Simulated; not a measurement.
Task: Lv I, 116 electrons, occupied as [Rn] 5f14 6d10 7p6 (a chosen configuration; the ground configuration is not known). Method: Dirac Kohn-Sham, LDA (Slater exchange, Perdew-Wang correlation), spin-unpolarised, spherical densities, finite nucleus; Fermi nuclear charge, rms radius 6.12 fm (estimated from 0.836 A^(1/3) + 0.57 fm); computed with a radial shooting solver on a logarithmic mesh with Libxc functionals. Some entries of the table are withheld. Estimate them.

orbital,occ.,eigenvalue (eV),<1/r> (bohr^-1)
1s1/2,2,-210833.9,204.2
2s1/2,2,-43623.48,55.54
2p1/2,2,-42707.96,56.97
2p3/2,4,-29404.83,30.00
3s1/2,2,-11796.51,19.21
3p1/2,2,-11307.30,19.45
3p3/2,4,-8070.620,12.28
3d3/2,4,-7261.969,12.18
3d5/2,6,-6735.614,11.21
4s1/2,2,-3438.896,8.114
4p1/2,2,-3189.898,(1)
4p3/2,4,-2256.421,(2)
4d3/2,4,(3),5.502
4d5/2,6,(4),5.151
4f5/2,6,-1196.461,4.945
4f7/2,8,-1153.459,4.815
5s1/2,2,-933.4830,(5)
5p1/2,2,(6),3.675
5p3/2,4,(7),2.731
5d3/2,4,(8),2.534
5d5/2,6,(9),2.388
6s1/2,2,-192.7688,1.702
6p1/2,2,-148.6937,1.600
5f5/2,6,-132.3830,2.046
5f7/2,8,-123.8334,1.992
6p3/2,4,-85.5730,1.201
6d3/2,4,-32.8748,0.9697
6d5/2,6,-27.1270,0.9032
7p1/2,2,-12.8207,(10)
7p3/2,4,-5.4318,(11)

Result: 
(1) 4p1/2 <1/r> (bohr^-1): 8.097
(2) 4p3/2 <1/r> (bohr^-1): 5.666
(3) 4d3/2 eigenvalue (eV): -1859.983
(4) 4d5/2 eigenvalue (eV): -1715.580
(5) 5s1/2 <1/r> (bohr^-1): 3.758
(6) 5p1/2 eigenvalue (eV): -818.4234
(7) 5p3/2 eigenvalue (eV): -542.8686
(8) 5d3/2 eigenvalue (eV): -373.0803
(9) 5d5/2 eigenvalue (eV): -335.1725
(10) 7p1/2 <1/r> (bohr^-1): 0.5764
(11) 7p3/2 <1/r> (bohr^-1): 0.4035

Run time: the calculation behind this took 0.19 s of wall time on one thread of Arm Neoverse V2. The host was shared, so the time is rough.
